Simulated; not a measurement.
Rn III, 84 electrons, occupied as [Hg] 6p4.

All-electron calculation, Dirac Kohn-Sham, PBEsol, spin-unpolarised, spherical densities, finite nucleus; open shells fill j = l - 1/2 first; Fermi nuclear charge, rms radius 5.6915 fm. Program: a radial shooting solver on a logarithmic mesh with Libxc functionals.

Energy parts (eV):
| part | energy |
|---|---|
| total | -642319.52 |
| kinetic | 760800.21 |
| electron-nucleus | -1634863.11 |
| Hartree | 243104.18 |
| exchange-correlation | -11360.80 |

Orbitals (lengths in bohr, moments of r in powers of bohr):
orbital  occ.  eigenvalue (eV)      <r^2>
1s1/2       2        -98342.10  0.0003156
2s1/2       2        -17908.20   0.004700
2p1/2       2        -17242.09   0.003279
2p3/2       4        -14493.10   0.004453
3s1/2       2        -4405.737    0.03041
3p1/2       2        -4101.033    0.02748
3p3/2       4        -3479.361    0.03372
3d3/2       4        -2980.494    0.02554
3d5/2       6        -2850.278    0.02722
4s1/2       2        -1064.400     0.1437
4p1/2       2        -929.6983     0.1447
4p3/2       4        -773.3357     0.1743
4d3/2       4        -554.2919     0.1777
4d5/2       6        -525.1528     0.1876
4f5/2       6        -239.1243     0.1937
4f7/2       8        -232.0815     0.1992
5s1/2       2        -219.9183     0.6628
5p1/2       2        -170.9883     0.7400
5p3/2       4        -138.1959     0.9016
5d3/2       4         -67.8939      1.274
5d5/2       6         -63.4475      1.358
6s1/2       2         -40.0464      3.675
6p1/2       2         -27.9079      4.861
6p3/2       2         -23.5319      6.053

The highest occupied level is 6p3/2 at -23.532 eV. The electron density at the nucleus is 3.755e+06 e/bohr^3. Summed over all electrons, <r^2> = 55.25 bohr^2, which gives a Langevin (diamagnetic) susceptibility term of -43.8 x 10^-6 cm^3/mol.

The calculation behind this took 0.19 s of wall time on one thread (processor not recorded).
